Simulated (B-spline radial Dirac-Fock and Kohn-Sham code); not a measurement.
# What relativity does to the binding energies of Lr⁵¹⁺

System: lawrencium as Lr⁵¹⁺, configuration 1s2 2s2 2p6 3s2 3p6 3d10 4s2 4p6 4d10 4f6.

Both columns are ΔSCF binding energies of the configuration average from an atomic code on a B-spline grid: non-relativistic Hartree-Fock with a point nucleus, and Dirac-Fock with a finite nucleus and the Coulomb interaction alone, averaged over the two j levels with weights 2j+1.

| shell | Hartree-Fock (eV) | Dirac-Fock (eV) | shift (eV) | shift (%) |
| --- | --- | --- | --- | --- |
| 1s | 130072.4 | 156503.3 | +26430.90 | +20.32 |
| 2s | 25184.0 | 32681.1 | +7497.16 | +29.77 |
| 2p | 24501.0 | 27144.8 | +2643.80 | +10.79 |
| 3s | 8327.1 | 10344.6 | +2017.44 | +24.23 |
| 3p | 7991.5 | 8796.7 | +805.22 | +10.08 |
| 3d | 7375.7 | 7381.9 | +6.25 | +0.08 |
| 4s | 3715.8 | 4372.8 | +657.01 | +17.68 |
| 4p | 3553.0 | 3826.8 | +273.81 | +7.71 |
| 4d | 3254.2 | 3279.0 | +24.79 | +0.76 |
| 4f | 2877.8 | 2843.1 | -34.70 | -1.21 |

Relativity binds 1s, 2s, 2p, 3s, 3p, 3d, 4s, 4p, 4d more strongly, among those listed most of all 2s in relative terms, and 4f more weakly, because the contracted s and p shells screen the nucleus better.

Values without a named source are computed, but for edge energies of neutral atoms, which are taken from tables.
